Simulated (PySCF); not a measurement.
# TDDFT excited states: C7H8

Species: C₇H₈.
Geometry (GFN2-xTB, Å), atoms numbered from 1 in this order:
```
atom  x, y, z in Å
C1     2.6531   -0.9418    0.5098
C2     1.5133   -0.7313    0.8105
C3     0.1311   -0.4633    1.1259
C4    -0.9302   -0.9910    0.1217
C5    -1.3913    0.4408   -0.1133
C6    -0.2392    1.2517   -0.6164
C7    -0.3562    0.9635    0.8477
H8     3.6566   -1.1302    0.2693
H9    -0.0781   -0.7823    2.1497
H10   -1.6791   -1.6234    0.5934
H11   -0.5293   -1.4988   -0.7555
H12   -2.4184    0.7377   -0.2479
H13   -0.4576    2.2641   -0.9229
H14    0.5424    0.7748   -1.1899
H15   -0.4216    1.7376    1.5947
```

Computed, not measured: TDDFT PBE0/def2-SVPD, vertical, gas phase, core orbitals frozen in the response in PySCF 2.14.0, density-fitted response routines.

List the vertical singlet excitations with oscillator strengths and describe the spectrum.

```csv
state,E (eV),ν̃ (cm⁻¹),f,|μ| (D),"main configurations (H = HOMO, L = LUMO)"
S1,6.58,53100,0.0002,0.08,"H→L+1 (48%), H-1→L+2 (12%), H-1→L (11%)"
S2,6.82,55020,0.0054,0.46,"H-1→L+1 (30%), H→L (16%), H→L+1 (10%)"
S3,6.83,55060,0.0010,0.20,"H-1→L (23%), H→L+1 (17%), H-1→L+1 (13%)"
S4,7.33,59140,0.013,0.69,"H→L (56%), H-2→L (22%), H→L+2 (12%)"
S5,7.47,60270,0.046,1.28,"H-1→L+2 (52%), H-1→L (37%)"
S6,7.52,60670,0.014,0.71,"H-2→L (53%), H→L+2 (30%), H→L+3 (10%)"
```

Triplets, Tamm–Dancoff:

| state | E (eV) | λ (nm) | main configurations (H = HOMO, L = LUMO) |
| --- | --- | --- | --- |
| T1 | 5.36 | 231.1 | H-1→L+1 (40%), H→L+2 (11%), H→L (8%) |
| T2 | 5.88 | 210.7 | H→L+1 (34%), H-1→L+2 (14%), H-1→L (13%) |

The lowest singlet comes at 188 nm (635 kJ/mol) in the vacuum ultraviolet; it is dark (f under 0.0005); its leading configuration is HOMO→LUMO+1 (48%). The most intense listed level is S5 at 7.47 eV (166 nm, f = 0.046), 0.89 eV above S1. S2/S3 lie within about 0.01 eV of each other. Löwdin shares by element: HOMO carbon 75% or more (atoms not listed hold the other 25%); LUMO hydrogen 25% or more, carbon 19% or more (atoms not listed hold the other 56%). Of the 6 states listed, 3 reach f = 0.01 and 1 stays under 0.0005. The oscillator strengths of these states sum to 0.081; summed over the whole spectrum of an exact calculation they would give the number of electrons, 50 (Thomas–Reiche–Kuhn). Weighted by f, the mean energy of these states is 7.41 eV. Only the lowest 6 singlets were computed, as vertical energies without vibronic structure.

On one thread of an Intel Xeon Platinum 8488C, no GPU, shared host with 96 logical CPUs at a one-minute load of 34, this took 31 s wall (grids of density and orbitals included) and 0.85 GiB of memory at its peak.
